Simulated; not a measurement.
The numbers below are computed, except where a source is named.
Effect of the nuclear size on the californium ion Cf39+, [Kr] 4d10 4f13. Code: a radial shooting solver on a logarithmic mesh with Libxc functionals. Model: Dirac Kohn-Sham, exchange-only LDA, spin-unpolarised, spherical densities, finite nucleus; open shells fill j = l - 1/2 first; Fermi nuclear charge, rms radius 5.84 fm. The rms radius is varied about that value; shifts are against it.

rms radius (fm)  total energy shift (eV)  density at nucleus (e/bohr^3)  1s1/2 shift (meV)  2s1/2 shift (meV)  4s1/2 shift (meV)  4p1/2 shift (meV)  4f7/2 shift (meV)  5s1/2 (empty) shift (meV)  5p1/2 (empty) shift (meV)
4.704                               -235                      1.177e+07             -89300             -16100              -1120               -119               20.9                       -391                      -43.2
5.639                              -43.4                      1.044e+07             -16500              -2980               -207              -22.1               3.87                      -72.2                      -8.02
5.8435                                 0                       1.02e+07              0.000              0.000              0.000              0.000              0.000                      0.000                      0.000
6.1532                              66.7                       9.86e+06              25400               4580                318               34.1              -5.96                        111                       12.4
6.4571                               133                      9.552e+06              50800               9150                635               68.2              -11.9                        222                       24.7

Slopes of the eigenvalues against <r^2> in GHz/fm^2, as finite differences over the two radii next to the reference (eigenvalue slopes, not the field-shift constants of lines): 1s1/2 1670000, 2s1/2 302000, 4s1/2 20900, 4p1/2 2240, 4f7/2 -392, 5s1/2 (empty) 7310, 5p1/2 (empty) 813.

Run times: 5 timed runs behind this needed 0.12 s of wall time each, on one thread (processor not recorded).
